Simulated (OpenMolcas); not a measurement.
# A ladder of methods for CH2ClNSi (SMILES N#C[SiH2]Cl)

The species is CH2ClNSi (6 atoms), meant as a singlet with charge 0. As SMILES, `N#C[SiH2]Cl`. The shape is that of a PBE0-D4/def2-TZVP optimisation.

```xyz
6

N     0.7184   -2.1817    0.8714
C     0.4115   -1.1475    0.4684
Si   -0.0524    0.5213   -0.1672
Cl   -1.8908    0.3884   -1.0283
H     0.9519    0.9125   -1.1739
H    -0.0967    1.4430    0.9832
```

Quantity: the energy change with the Si3–H6 bond stretched from 1.475 to 1.696 Å, in eV. The values are calculated.

```tsv
level	kind	program	value (eV)	less CCSD(T)/def2-SVPD	CPU time (all runs)
HF/def2-SVPD (unrestricted)	Hartree–Fock	OpenMolcas	0.40	+0.06	42 s
SVWN5/def2-SVPD (restricted)	LDA	OpenMolcas	0.26	-0.08	78 s
BLYP/def2-SVPD (restricted)	GGA	OpenMolcas	0.28	-0.06	1.8 min
M06-L/def2-SVPD (restricted)	meta-GGA	OpenMolcas	0.35	+0.01	2.3 min
M06-2X/def2-SVPD (restricted)	hybrid meta-GGA	OpenMolcas	0.36	+0.02	1.9 min
B2PLYP/def2-SVPD (restricted)	double hybrid	OpenMolcas	0.35	+0.01	78 s
MP2/def2-SVPD (restricted)	perturbation theory	OpenMolcas	0.37	+0.03	37 s
CCSD(T)/def2-SVPD (Cholesky decomposition) (restricted)	coupled cluster or CI	OpenMolcas	0.34	0.00	18 min
```

CCSD(T)/def2-SVPD (Cholesky decomposition) (restricted) is the highest level here, not the true value. The first shape isn't each level's own minimum. The values span 0.26 to 0.40 eV. CPU times are rough (shared hosts, several kinds of processor): they show what a rung costs within a factor of a few.

Hardware used for the timed run behind this: one thread of Intel Xeon Platinum 8259CL (Skylake/Cascade Lake). The machine was shared with other jobs.
